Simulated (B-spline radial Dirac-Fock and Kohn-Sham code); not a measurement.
Model: relaxed Dirac-Fock hole states (ΔSCF) with Breit and QED corrections and a finite nucleus. Program: an atomic code on a B-spline grid. Free atoms and ions in their tabulated ground configurations, energies from the vacuum level.

Question: Order these levels by binding energy, lowest first.
A. Sg⁴⁺ 6s
B. Cf 5d5/2
C. Nb⁴⁺ 4s
D. Fr⁶⁺ 5d3/2
E. I³⁺ 4d3/2
F. Pa 5d5/2

Answer: E (92.60 eV), F (98.05 eV), C (116.7 eV), B (133.0 eV), D (136.7 eV), A (143.3 eV).

Values without a named source are computed, but for edge energies of neutral atoms, which are taken from tables.
